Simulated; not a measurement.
A set of 12 reactions (hydrolysis), with CCSD(T)/CBS values in kJ/mol:

```tsv
reaction	ΔE
`N=CC(N)BF` + H₂O → `NC(O)BF` + `C=N`	59.8
`O=C(S)C[SeH]` + H₂O → `O=C(S)CO` + H₂Se	34.8
`NCOC=O` + H₂O → `O=COCO` + NH₃	6.7
`CSC(F)[SiH3]` + H₂O → `CSC(O)[SiH3]` + H–F	4.7
`O[SiH2][SiH2]F` + H₂O → `O[SiH2][SiH2]O` + H–F	40.5
`[NH2][Al]([SH])[SH]` + H₂O → `[NH2][Al]([OH])[SH]` + H₂S	-18.8
`BB[SiH2]F` + H₂O → `BB[SiH2]O` + H–F	26.7
`CCC(C)Br` + H₂O → `CCC(C)O` + HBr	39.0
`C[SiH]([SiH3])[SbH2]` + H₂O → `C[SiH](O)[SbH2]` + SiH₄	-76.1
`C#[C][Ti]([OH])([F])[F]` + H₂O → `[OH][Ti]([OH])([F])[F]` + `C#C`	-91.8
`[CH3][Y]([OH])[OH]` + H₂O → `[OH][Y]([OH])[OH]` + CH₄	-199.2
`C[O][Al]([F])[Br]` + H₂O → `C[O][Al]([OH])[Br]` + H–F	45.4
```

Isolated molecules relaxed with PBE0-D4/def2-TZVP; ΔE leaves out vibrations. CCSD(T)/CBS is the MP2 limit (def2-TZVPP, def2-QZVPP) plus CCSD(T) − MP2 in def2-TZVPP, frozen cores. This one scheme is used for every species. Functionals use def2-TZVPP. B3LYP here is the variant with VWN-RPA as its local correlation; programs differ in this. Elements past krypton have def2 core potentials. For Br, Sb, Se, Ti, Y outer-core shells are correlated without core-valence functions, which leaves a few kJ/mol of doubt a bond. Scalar relativity is left out up to krypton. One conformer a species, not always the lowest. Close contacts that the SMILES don't draw, and that count in the energies: H···B 1.34 Å in `BB[SiH2]O`.

Problem. Give the mean, mean absolute and largest difference (level minus CCSD(T)/CBS, kJ/mol) for: r2SCAN-D4, PBE0-D4, B3LYP-D4, ωB97X-V, ωB97M-V, PBE, PBE0, MP2/def2-TZVPP, SCS-MP2/def2-TZVPP, MP2/def2-QZVPP, SCS-MP2/def2-QZVPP, HF/CBS(def2), MP2/CBS(def2), CCSD/CBS(def2). (An estimate is asked.)

Solution. The calculation gave: 
| level | mean | mean absolute | largest |
| --- | --- | --- | --- |
| r2SCAN-D4 | -3.8 | 5.1 | -14.3 |
| PBE0-D4 | -1.2 | 5.2 | 12.5 |
| B3LYP-D4 | -2.1 | 7.2 | 23.2 |
| ωB97X-V | -3.8 | 7.9 | 17.3 |
| ωB97M-V | -4.2 | 5.5 | -12.7 |
| PBE | -2.7 | 6.8 | -15.9 |
| PBE0 | -2.3 | 5.3 | -16.4 |
| MP2/def2-TZVPP | -2.2 | 4.4 | -13.2 |
| SCS-MP2/def2-TZVPP | -2.4 | 4.0 | -13.3 |
| MP2/def2-QZVPP | -0.7 | 5.1 | -15.1 |
| SCS-MP2/def2-QZVPP | -1.0 | 3.5 | -11.8 |
| HF/CBS(def2) | -0.7 | 21.2 | 91.7 |
| MP2/CBS(def2) | 0.2 | 5.9 | -16.8 |
| CCSD/CBS(def2) | 0.2 | 3.1 | 14.6 |

The largest T1 diagnostic in the set is 0.023, for `[OH][Ti]([OH])([F])[F]` (customary mark 0.02).

CCSD(T)/CBS is a level of theory with its own doubt, and the functionals carry their triple-zeta basis error, so these figures describe this set and don't rank the functionals.

Wall-clock times of runs on species here (2 to 15 atoms): PBE0-D4/def2-TZVPP single point (34 runs), 0.15 to 8 s each on 2 to 4 threads, plus one NVIDIA H100 GPU for one of the runs; B97M-V/def2-TZVPP single point (27 runs), 0.45 to 17 s each on 2 to 4 threads, plus one NVIDIA H100 GPU for one of the runs; MP2/def2-QZVPP single point (22 runs), 6.5 to 54 s each on 2 to 4 threads, plus one NVIDIA H100 GPU for one of the runs; PBE0-D4/def2-TZVP vibrational analysis (27 runs), 0.8 s to 5.2 min each on 2 to 4 threads, plus one NVIDIA H100 GPU for 2 of the runs. They ran on various AMD EPYC, Arm Neoverse and Intel Xeon processors (where recorded). Some hosts and some GPUs were shared, and the program was a development build.
